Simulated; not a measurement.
Results of a calculation; reference values are marked as such.
The mean radii <r> (bohr) of the occupied orbitals of an atom or ion are listed with their occupations. Code: a radial shooting solver on a logarithmic mesh with Libxc functionals. Model: Dirac Kohn-Sham, revPBE, spin-unpolarised, spherical densities, point nucleus.

| orbital | occ. | <r> |
|---|---|---|
| 1s1/2 | 2 | 0.01553 |
| 2s1/2 | 2 | 0.06464 |
| 2p1/2 | 2 | 0.05291 |
| 2p3/2 | 4 | 0.06208 |
| 3s1/2 | 2 | 0.1681 |
| 3p1/2 | 2 | 0.1587 |
| 3p3/2 | 4 | 0.1754 |
| 3d3/2 | 4 | 0.1521 |
| 3d5/2 | 6 | 0.1571 |
| 4s1/2 | 2 | 0.3698 |
| 4p1/2 | 2 | 0.3704 |
| 4p3/2 | 4 | 0.4052 |
| 4d3/2 | 4 | 0.4079 |
| 4d5/2 | 6 | 0.4189 |
| 4f5/2 | 6 | 0.4261 |
| 5s1/2 | 2 | 0.8101 |
| 4f7/2 | 8 | 0.4321 |
| 5p1/2 | 2 | 0.8595 |
| 5p3/2 | 4 | 0.9467 |
| 5d3/2 | 4 | 1.147 |
| 5d5/2 | 6 | 1.185 |
| 6s1/2 | 2 | 1.973 |
| 6p1/2 | 0.666667 | 2.299 |
| 6p3/2 | 1.33333 | 2.554 |

Name the element and its charge. Open shells, if any, are shared by 2j + 1.

Answer. Z = 84, polonium, charge +2: Po2+ in [Hg] 6p2. The 1s radius gives Z: for a bare nucleus <r> = (2 gamma + 1)/(2Z) with gamma = sqrt(1 - (Z/c)^2), 0.01536 bohr for Z = 84, and screening makes it slightly larger (0.01553 here). The occupations add up to 82, and the charge is Z minus that.

Timing: the calculation behind this took 0.18 s (wall time) on one thread (processor not recorded).
